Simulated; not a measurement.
No14+, 88 electrons, occupied as [Hg] 5f7 6p1. All-electron calculation, scalar-relativistic Kohn-Sham, PBE, spin-unpolarised, spherical densities, point nucleus. Program: a radial shooting solver on a logarithmic mesh with Libxc functionals. Some entries of the table are withheld. Estimate them.

orbital  occ.  eigenvalue (eV)  <r^2> (bohr^2)
1s          2        -150751.9       0.0001914
2s          2        -29591.64        0.002822
2p          6        -23530.00             (1)
3s          2        -7909.378         0.01817
3p          6        -6267.731         0.02051
3d         10        -5084.271         0.01727
4s          2              (2)         0.08203
4p          6        -1794.818         0.09924
4d         10        -1343.531          0.1071
4f         14        -893.6285          0.1000
5s          2        -743.1814             (3)
5p          6        -569.1078          0.4209
5d         10        -409.2858             (4)
6s          2        -299.7224           1.239
5f          7        -256.6630          0.7828
6p          1        -244.2994           1.636
6d          0        -189.9984           2.240
7s          0        -163.7821           3.685

Answer. 
(1) 2p <r^2> (bohr^2): 0.002707
(2) 4s eigenvalue (eV): -2328.037
(3) 5s <r^2> (bohr^2): 0.3272
(4) 5d <r^2> (bohr^2): 0.5400

Run time: the calculation behind this took 0.19 s of wall time on one thread (processor not recorded).
